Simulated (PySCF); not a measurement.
A survey of ¹⁵N NMR shifts

PySCF calculation with GFN2-xTB structure and GIAO PBE0/pcSseg-1 shieldings; one computed conformer, no solvent model, one averaged value for each set of equivalent atoms, non-relativistic.

Shieldings were converted by a linear fit to measured shifts: ¹⁵N (scatter 6.3 ppm rms vs CH3NO2, solution or neat liquid). Occasional misses reach two or three times the rms, and more in compound classes unlike the fitted ones.

Question: Give the ¹⁵N shifts of `[H]/N=C\C1=CCC1=O`, `C=Cc1ncno1`, `C#C/C=C\NC=O`, `CSc1cc(C2CC2)nnn1`.

Answer: 
```tsv
compound	environment	δ (ppm)
[H]/N=C\C1=CCC1=O	imine nitrogen	-41.0
[CH2:1]=[CH:2][c:3]1[n:4][cH:5][n:6][o:7]1	N6: pyridine-type nitrogen of an azole	-25.0
[CH2:1]=[CH:2][c:3]1[n:4][cH:5][n:6][o:7]1	N4: pyridine-type nitrogen of an azole	-143.6
C#C/C=C\NC=O	amide-type nitrogen	-236.8
[CH3:1][S:2][c:3]1[cH:4][c:5]([CH:6]2[CH2:7][CH2:8]2)[n:9][n:10][n:11]1	N10: pyridine-type ring nitrogen	90.9
[CH3:1][S:2][c:3]1[cH:4][c:5]([CH:6]2[CH2:7][CH2:8]2)[n:9][n:10][n:11]1	N9: pyridine-type ring nitrogen	-25.4
[CH3:1][S:2][c:3]1[cH:4][c:5]([CH:6]2[CH2:7][CH2:8]2)[n:9][n:10][n:11]1	N11: pyridine-type ring nitrogen	-28.7
```

Question: Order these by ¹⁵N shift, lowest first.
A. N[Si](F)([SiH3])[SiH3]
B. Oc1ccncc1
C. CO[C@H]1C=C1C#N
D. C#C/C=C\NC=O

Answer: A (-369.6 ppm, nitrogen bonded to Si, 2 H), D (-236.8 ppm, amide-type nitrogen), B (-83.9 ppm, pyridine-type ring nitrogen), C (-59.3 ppm, nitrile nitrogen).

Run times: 8 timed runs behind this (PBE0/pcSseg-1 NMR shielding; inputs of 11 to 20 atoms) needed 9.4 to 50 s of wall time each (median 14 s), on one thread of various AMD EPYC, Arm Neoverse and Intel Xeon processors (where recorded). Some hosts were shared, so the times are rough.
